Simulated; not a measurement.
Th69+, configuration [Ar] 3d3. Calculated with a radial shooting solver on a logarithmic mesh with Libxc functionals: Dirac Kohn-Sham, BLYP, spin-unpolarised, spherical densities, finite nucleus; open shells fill j = l - 1/2 first; Fermi nuclear charge, rms radius 5.7848 fm.

Normalised radial functions P(r) = r R(r) (large component), r in bohr:

r            3s1/2   3d3/2
0.0006898   0.4327  0.0001
0.0009499   0.5361  0.0003
0.001319    0.6594  0.0005
0.001816    0.7934  0.0010
0.002521    0.9354  0.0022
0.003472    1.0600  0.0045
0.004819    1.1396  0.0097
0.006637    1.1192  0.0207
0.00914     0.9352  0.0443
0.01269     0.5072  0.0959
0.01747    -0.1672  0.1996
0.02426    -1.0142  0.4069
0.0334     -1.6706  0.7690
0.04637    -1.6322  1.3525
0.06386    -0.4999  2.0800
0.08794     1.4007  2.7140
0.1221      2.8503  2.8227
0.1681      2.6434  2.1458
0.2334      1.2947  1.0427
0.3214      0.3127  0.2851
0.4461      0.0281  0.0329

3s1/2: eigenvalue -9823.8 eV, 2 radial nodes at r = 0.0163, 0.0699 bohr, <r> = 0.145 bohr, 90 % of the charge inside 0.213 bohr. 3d3/2: eigenvalue -8277.7 eV, 0 radial nodes, <r> = 0.129 bohr, 90 % of the charge inside 0.198 bohr.

Run time: the calculation behind this needed 0.07 s of wall time on one thread (processor not recorded).
